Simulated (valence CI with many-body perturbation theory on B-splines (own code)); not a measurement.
Forbidden lines of Pa LXXXVII

Calculated by relativistic CI+MBPT: three valence electrons over a frozen Dirac-Fock core [He], radial functions for each j: 11 s, 11 p, 9 d, 7 f, 5 g, 2 h, 1 i, with the one-electron correlation potential Σ1 (screened to all orders), the two-electron term Σ2, the three-electron term Σ3, Breit, model QED; selected single and double excitations, second order for the rest (own B-spline code, finite nucleus).

The last digits are not significant, and no measured levels were compared; by estimate large intervals hold to a few tenths of a per cent, small ones and those within an open d or f shell to about a per cent.

Lines 1 to 46 of 46 in falling wavelength, among levels below 23894 eV, chosen from the decays that carry over 1 % of a level's rate. Wavelengths and rates use the calculated energies. Electric multipoles are in the length gauge, E1 and E2 with the static RPA response of the core. Weak lines are less certain than strong ones. Lines between different terms over intervals too small for the method are left out, as are lines whose strength nearly cancels. The highest levels of a list are the least certain.

Levels are named by their leading jj configuration (3d3/2^4 stands for four electrons in 3d with j = 3/2), which in mixed levels can hold well under half, so a name can repeat and another be missing. Letters in brackets count levels of one name in rising energy.

| λ vac (Å) | Upper | Lower | Type | A (s⁻¹) | Branch % |
| --- | --- | --- | --- | --- | --- |
| 3.298 | (2s 2p1/2 2p3/2) J=3/2 [a] | (2s 2p1/2^2) J=1/2 | M1 | 2.78e+11 | 21.2 |
| 3.261 | (2s 2p1/2 2p3/2) J=5/2 | (2s 2p1/2^2) J=1/2 | E2 | 4.20e+09 | 22.2 |
| 3.232 | (2s 2p3/2 3d5/2) J=9/2 | (2s 2p1/2 3d5/2) J=7/2 | M1 | 2.51e+11 | 18.6 |
| 3.201 | (2s^2 2p3/2) J=3/2 | (2s^2 2p1/2) J=1/2 | M1 | 2.46e+11 | 35.2 |
| 2.953 | (2s 2p1/2 2p3/2) J=5/2 | (2s^2 2p1/2) J=1/2 | M2 | 7.55e+08 | 4.0 |
| 0.9005 | (2s 2p1/2 3p1/2) J=1/2 [a] | (2s 2p1/2 2p3/2) J=3/2 [a] | E2 | 8.15e+12 | 1.5 |
| 0.8986 | (2s 2p3/2 3p1/2) J=3/2 [a] | (2s 2p3/2^2) J=5/2 | E2 | 4.97e+12 | 1.0 |
| 0.8981 | (2s^2 3p1/2) J=1/2 | (2s^2 2p3/2) J=3/2 | E2 | 1.04e+13 | 31.9 |
| 0.8981 | (2s^2 3p1/2) J=1/2 | (2s^2 2p3/2) J=3/2 | M1 | 5.55e+11 | 1.7 |
| 0.8398 | (2s 2p3/2 3p3/2) J=7/2 | (2s 2p3/2^2) J=3/2 | E2 | 3.94e+11 | 1.6 |
| 0.8315 | (2s 2p3/2 3p3/2) J=7/2 | (2s 2p3/2^2) J=5/2 | E2 | 3.86e+12 | 15.7 |
| 0.8309 | (2s 2p1/2 3p3/2) J=5/2 | (2s 2p1/2 2p3/2) J=5/2 | E2 | 2.92e+12 | 1.6 |
| 0.8306 | (2s 2p3/2 3p3/2) J=1/2 [b] | (2s 2p3/2^2) J=3/2 | E2 | 6.76e+12 | 4.7 |
| 0.8304 | (2s 2p1/2 3p3/2) J=3/2 [a] | (2s 2p1/2 2p3/2) J=3/2 [a] | E2 | 4.01e+12 | 1.1 |
| 0.8294 | (2s^2 3p3/2) J=3/2 | (2s^2 2p3/2) J=3/2 | E2 | 5.47e+12 | 13.1 |
| 0.8225 | (2s 2p3/2 3p3/2) J=1/2 [b] | (2s 2p3/2^2) J=5/2 | E2 | 2.05e+12 | 1.4 |
| 0.8124 | (2s 2p3/2 3d5/2) J=9/2 | (2s 2p3/2^2) J=5/2 | M2 | 4.66e+11 | 34.6 |
| 0.8124 | (2s 2p3/2 3d5/2) J=9/2 | (2s 2p3/2^2) J=5/2 | E3 | 3.00e+10 | 2.2 |
| 0.6622 | (2s 2p1/2 3p3/2) J=5/2 | (2s 2p1/2^2) J=1/2 | E2 | 4.77e+12 | 2.7 |
| 0.6609 | (2s 2p3/2 3p3/2) J=7/2 | (2s 2p1/2 2p3/2) J=5/2 | E2 | 2.70e+12 | 11.0 |
| 0.6609 | (2s 2p3/2 3p3/2) J=7/2 | (2s 2p1/2 2p3/2) J=5/2 | M1 | 2.63e+11 | 1.1 |
| 0.6594 | (2s 2p3/2 3p3/2) J=7/2 | (2s 2p1/2 2p3/2) J=3/2 [a] | E2 | 4.51e+12 | 18.4 |
| 0.6588 | (2s 2p3/2 3p3/2) J=1/2 [b] | (2s 2p1/2 2p3/2) J=3/2 [b] | E2 | 6.24e+12 | 4.4 |
| 0.6587 | (2s^2 3p3/2) J=3/2 | (2s^2 2p1/2) J=1/2 | E2 | 7.02e+12 | 16.8 |
| 0.6488 | (2s 2p3/2 3d5/2) J=9/2 | (2s 2p1/2 2p3/2) J=5/2 | M2 | 2.52e+11 | 18.7 |
| 0.6488 | (2s 2p3/2 3d5/2) J=9/2 | (2s 2p1/2 2p3/2) J=5/2 | E3 | 3.47e+10 | 2.6 |
| 0.6480 | (2p1/2 2p3/2 3d3/2) J=5/2 [a] | (2s 2p1/2 2p3/2) J=1/2 | E2 | 1.30e+13 | 2.2 |
| 0.6474 | (2p1/2 2p3/2 3d3/2) J=7/2 | (2s 2p1/2 2p3/2) J=3/2 [b] | E2 | 2.15e+13 | 8.1 |
| 0.6473 | (2s 2p3/2 3d5/2) J=9/2 | (2s 2p1/2 2p3/2) J=3/2 [a] | E3 | 7.29e+10 | 5.4 |
| 0.6463 | (2s 2p1/2 3d3/2) J=5/2 | (2s^2 2p1/2) J=1/2 | E2 | 3.07e+13 | 4.4 |
| 0.6457 | (2p1/2^2 3d3/2) J=3/2 | (2s 2p1/2^2) J=1/2 | E2 | 4.30e+13 | 6.0 |
| 0.6445 | (2p1/2 2p3/2 3d3/2) J=5/2 [a] | (2s 2p1/2 2p3/2) J=5/2 | E2 | 1.06e+13 | 1.8 |
| 0.6440 | (2p1/2 2p3/2 3d3/2) J=7/2 | (2s 2p1/2 2p3/2) J=5/2 | E2 | 1.79e+13 | 6.8 |
| 0.6431 | (2p1/2 2p3/2 3d3/2) J=5/2 [a] | (2s 2p1/2 2p3/2) J=3/2 [a] | E2 | 1.82e+13 | 3.1 |
| 0.6430 | (2p1/2 2p3/2 3d3/2) J=3/2 [a] | (2s 2p1/2 2p3/2) J=3/2 [a] | E2 | 3.10e+13 | 2.1 |
| 0.6427 | (2p1/2 2p3/2 3d3/2) J=1/2 [a] | (2s 2p1/2 2p3/2) J=3/2 [a] | E2 | 3.94e+13 | 4.3 |
| 0.6425 | (2p1/2 2p3/2 3d3/2) J=7/2 | (2s 2p1/2 2p3/2) J=3/2 [a] | E2 | 3.84e+12 | 1.5 |
| 0.6365 | (2s 2p3/2 3d5/2) J=3/2 [a] | (2s^2 2p3/2) J=3/2 | E2 | 4.22e+13 | 1.7 |
| 0.6363 | (2s 2p1/2 3d5/2) J=3/2 | (2s^2 2p1/2) J=1/2 | E2 | 5.29e+13 | 1.5 |
| 0.6362 | (2s 2p1/2 3d5/2) J=5/2 [b] | (2s^2 2p1/2) J=1/2 | E2 | 4.58e+13 | 1.2 |
| 0.6360 | (2p1/2^2 3d5/2) J=5/2 | (2s 2p1/2^2) J=1/2 | E2 | 4.31e+13 | 1.2 |
| 0.6355 | (2p1/2 2p3/2 3d5/2) J=7/2 [a] | (2s 2p1/2 2p3/2) J=5/2 | E2 | 2.62e+12 | 1.4 |
| 0.6353 | (2s 2p3/2 3d5/2) J=1/2 | (2s^2 2p3/2) J=3/2 | E2 | 4.50e+13 | 1.3 |
| 0.6349 | (2p1/2 2p3/2 3d5/2) J=9/2 | (2s 2p1/2 2p3/2) J=5/2 | E2 | 4.65e+13 | 41.5 |
| 0.6341 | (2p1/2 2p3/2 3d5/2) J=7/2 [a] | (2s 2p1/2 2p3/2) J=3/2 [a] | E2 | 4.22e+13 | 22.9 |
| 0.6334 | (2s 2p3/2 3d5/2) J=7/2 [b] | (2s^2 2p3/2) J=3/2 | E2 | 3.38e+13 | 3.0 |

Timing: the run behind this needed 5.2 min (wall time) on one thread of AMD EPYC 7R43 (Zen 3). The host was shared with other jobs, which can slow a run.
